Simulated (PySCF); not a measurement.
In(F)(OH)2(NH3) (FH5InNO2), SMILES N.[OH][In]([OH])[F] (of its parts, which are bonded in the computed structure), neutral, multiplicity 1.

Coordinates come from a r2SCAN-D4/def2-SVP optimisation. The structure was generated by enumeration; whether it is a known compound was not checked. The def2 effective core potentials stand for the cores of In; spin–orbit coupling is left out. Other conformers were not sampled.

Two levels are set side by side: PBE/def2-TZVP (PySCF) and r2SCAN/def2-TZVP (PySCF). Same geometry, gas phase. Differences are taken from unrounded values.

```
quantity                     r2SCAN    PBE  PBE minus r2SCAN
---------------------------  ------  -----  ----------------
orbital gap (eV)               4.93   4.26             -0.67
highest occupied level (eV)   -6.75  -6.38              0.37
lowest empty level (eV)       -1.82  -2.13             -0.30
dipole moment (D)              3.63   3.61             -0.01
mean polarisability (bohr³)    50.8   53.4               2.6
```

Rough cost on one machine, each run with all the roots and properties that it gave: r2SCAN against PBE about 3 times.
